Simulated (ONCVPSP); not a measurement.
# Ra (Z = 88): excitation energies, all-electron against ONCV

ONCVPSP 4.0.1 input, shortened (lines: element, Z, core and valence counts, functional; n l f; lmax; l rc ep ncon nbas qcut; lloc lpopt rc5 dvloc0; l nproj debl; icmod fcfact rcfact), Wu-Cohen, non-relativistic:

```
  Ra 88.00   13    3  -118130      upf
    1    0    2.00
    2    0    2.00
    2    1    6.00
    3    0    2.00
    3    1    6.00
    3    2   10.00
    4    0    2.00
    4    1    6.00
    4    2   10.00
    4    3   14.00
    5    0    2.00
    5    1    6.00
    5    2   10.00
    6    0    2.00
    6    1    6.00
    7    0    2.00
    2
    0    3.20    0.00    3    6    4.00
    1    2.80    0.00    4    9    4.10
    2    3.15    0.26    3    7    2.90
    4    5    2.10    0.00
    0    2    2.90
    1    2    1.00
    2    2    1.40
    0    0.00    0.00
```

In the d channel the program set the typed energies aside and used 0.050, 1.450 Ha.

Energies are relative to the spin-unpolarised reference configuration 6s2 6p6 7s2; without spin polarisation the order of configurations can differ from experiment.

```
valence configuration  charge  ΔE all-electron (eV)  error AE − PS (meV)
          6s2 6p6 7s1      +1                 4.944                 -0.1
          6s2 6p6 7s0      +2                13.951                 -1.0
        6s2 6p6 7s1.5    +0.5                 1.982                  0.0
  6s2 6p6 6d0.5 7s1.5       0                 0.236                 -0.8
```

Note: no bound ghost flagged; GHOST(+) flagged for s at 25.0 eV.

Run time: the ONCVPSP run behind this took 4.1 s of wall time on one thread (processor not recorded).
